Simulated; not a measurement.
Start from `CO[SiH](O)S` and change one atom or group to get `O[SiH](F)S`.

PBE0-D4/def2-TZVP geometries, multiplicity 1. Each molecule was computed in one conformer, which needn't be the lowest.

```json
{"property": "HOMO–LUMO gap (ωB97M-V/def2-TZVPP) / eV", "`CO[SiH](O)S`": "12.12"}
{"property": "HOMO energy (ωB97M-V/def2-TZVPP) / eV", "`CO[SiH](O)S`": "-9.86"}
{"property": "HOMO energy (PBE0/def2-TZVPP) / eV", "`CO[SiH](O)S`": "-7.63"}
{"property": "HOMO energy (PBE/def2-TZVPP) / eV", "`CO[SiH](O)S`": "-6.37"}
{"property": "HOMO–LUMO gap (PBE/def2-TZVPP) / eV", "`CO[SiH](O)S`": "5.90"}
{"property": "size of the dipole moment (ωB97M-V/def2-TZVPP) / D", "`CO[SiH](O)S`": "2.13"}
```

**Question.** Give the same properties after the change, and the shifts. (An estimate is asked.)

**Answer.** Computed: 
```
                                          property  `O[SiH](F)S`  shift
           HOMO–LUMO gap (ωB97M-V/def2-TZVPP) / eV         12.01  -0.11
             HOMO energy (ωB97M-V/def2-TZVPP) / eV        -10.15  -0.29
                HOMO energy (PBE0/def2-TZVPP) / eV         -7.94  -0.31
                 HOMO energy (PBE/def2-TZVPP) / eV         -6.67  -0.30
               HOMO–LUMO gap (PBE/def2-TZVPP) / eV          5.82  -0.08
size of the dipole moment (ωB97M-V/def2-TZVPP) / D          0.81  -1.32
```

With PBE0 the HOMO falls by 0.31 eV and the LUMO falls by 0.40 eV, so the gap narrows by about 0.09 eV. PBE moves the HOMO by -0.30 eV and ωB97M-V by -0.29 eV. Dipoles are sizes alone; their direction can turn.

Positive LUMOs are unbound, so they and the gaps depend on the basis.

Wall-clock times of runs on species here (7 to 11 atoms): PBE0-D4/def2-TZVPP single point (2 runs), 2.8 to 3.6 s each on 2 to 4 threads; B97M-V/def2-TZVPP single point, 8 s on 2 threads; wB97M-V/def2-TZVPP single point (2 runs), 11 to 14 s each on 2 to 4 threads; PBE0-D4/def2-TZVP relaxation (2 runs), 28 s to 2.1 min each on 2 to 4 threads; PBE0-D4/def2-TZVP vibrational analysis, 82 s on 2 threads. They ran on Arm Neoverse V1 or Arm Neoverse V2. The hosts were shared, and the program was a development build.
